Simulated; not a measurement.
Results of a calculation; reference values are marked as such.
Species: H. Configuration: 1s1. Code: a radial shooting solver on a logarithmic mesh with Libxc functionals. Model: scalar-relativistic Kohn-Sham, exchange-only LDA, spin-polarised, spherical densities, finite nucleus; open shells are filled with parallel spins first; Gaussian nuclear charge, rms radius 0.8783 fm.

Radial electron density D(r) = 4 pi r^2 rho(r):

r (bohr),D(r) (e/bohr)
0.1083,0.03511
0.1173,0.04046
0.126,0.04591
0.1365,0.05275
0.1467,0.05968
0.159,0.06834
0.1722,0.07808
0.1851,0.08786
0.2005,0.09995
0.2154,0.1120
0.2334,0.1268
0.2528,0.1430
0.2717,0.1590
0.2943,0.1783
0.3163,0.1970
0.3426,0.2192
0.3712,0.2428
0.3989,0.2652
0.4321,0.2911
0.4643,0.3150
0.503,0.3421
0.5449,0.3691
0.5856,0.3929
0.6344,0.4182
0.6872,0.4417
0.7385,0.4607
0.8,0.4785
0.8597,0.4911
0.9314,0.5005
1.009,0.5045
1.084,0.5029
1.175,0.4951
1.262,0.4826
1.367,0.4625
1.481,0.4364
1.592,0.4082
1.724,0.3727
1.853,0.3377
2.007,0.2968
2.175,0.2552
2.337,0.2182
2.532,0.1790
2.721,0.1463
2.947,0.1137
3.193,0.08568
3.431,0.06452
3.717,0.04548
3.994,0.03213
4.327,0.02100
4.687,0.01314
5.037,0.008272
5.457,0.004718
5.864,0.002719
6.353,0.001397

D(r) has 1 maximum, at r = 1.03 bohr.

Cost: the calculation behind this took 0.02 s of wall time on one thread (processor not recorded).
